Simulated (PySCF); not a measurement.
This PySCF input asks for the NMR shieldings of `C#C[SiH2][O][Ge@H]([O]C)[O][SiH3]`, C3H10GeO3Si2; the geometry comes from GFN2-xTB.

```python
import basis_set_exchange as bse
import numpy as np
from pyscf import gto, dft
from pyscf.prop import nmr

atoms = """
C     2.654256   -1.752897    1.063338
C     2.558475   -1.000676    0.129506
Si    2.354767    0.146661   -1.315362
O     0.844562    0.035573   -1.945572
Ge   -0.788151    0.262336   -1.518054
O    -0.831200    1.797380   -0.693775
C    -1.816998    2.250618    0.215421
O    -1.347159   -0.953420   -0.437333
Si   -1.109571   -1.581881    1.045541
H     2.749220   -2.411586    1.879328
H     3.150853   -0.306087   -2.456887
H     2.608920    1.516737   -0.861735
H    -1.604112    0.130267   -2.760252
H    -1.360655    3.046589    0.805251
H    -2.681930    2.648702   -0.318717
H    -2.148023    1.450704    0.882018
H    -2.483857   -1.745272    1.527156
H    -0.353057   -0.677646    1.917051
H    -0.406143   -2.846853    0.850778
"""
names = dict.fromkeys(["C", "Si", "O", "Ge", "H"], "pcSseg-1")
basis = {el: gto.basis.parse(bse.get_basis(n, elements=[el], fmt="nwchem")) for el, n in names.items()}
mol = gto.M(atom=atoms, basis=basis, charge=0, verbose=0)
mf = dft.RKS(mol, xc="PBE0")
mf.grids.level = 2
mf.grids.alignment = dft.numint.BLKSIZE   # the property module wants whole blocks of grid points
mf.conv_tol = 1e-9
mf.kernel()

calc = nmr.RKS(mf)   # GIAO
C = mf.mo_coeff
Co = C[:, mf.mo_occ > 0]
resp = mf.gen_response(singlet=True, hermi=2)
def vind(x):   # induced exchange potential for any number of trial vectors
    d = np.einsum("pi,xij,qj->xpq", C, 2 * x.reshape(-1, C.shape[1], Co.shape[1]), Co, optimize=True)
    return np.einsum("xpq,pi,qj->xij", resp(d - d.transpose(0, 2, 1)), C, Co, optimize=True).ravel()
mo1, _ = nmr.rhf.solve_mo1(calc, with_cphf=vind)
sigma = calc.kernel(mo1)
for i, s in enumerate(sigma):   # ppm
    print("%2d %-2s %9.2f" % (i, mol.atom_pure_symbol(i), np.trace(s) / 3))
```

**Question.** Give the expected output.

**Answer.** 
```
 0 C      82.27
 1 C      95.52
 2 Si    401.06
 3 O     277.02
 4 Ge   1365.08
 5 O     306.14
 6 C     131.40
 7 O     303.84
 8 Si    386.50
 9 H      29.65
10 H      26.52
11 H      26.41
12 H      26.55
13 H      27.59
14 H      27.83
15 H      27.77
16 H      26.41
17 H      26.24
18 H      26.40
```

These numbers come from an equivalent density-fitted implementation of the same equations, which agrees with the script to about 0.01 ppm for H and up to a few tenths of a ppm for heavy atoms, so last digits may differ.

Relativistic effects, spin–orbit coupling among them, are left out; they matter for Ge and for the light atoms bonded to it.

Size and cost of the density-fitted run: 241 basis functions, 77 s wall time on 1 thread of an Arm Neoverse V1, shared host; peak memory 1.1 GiB.
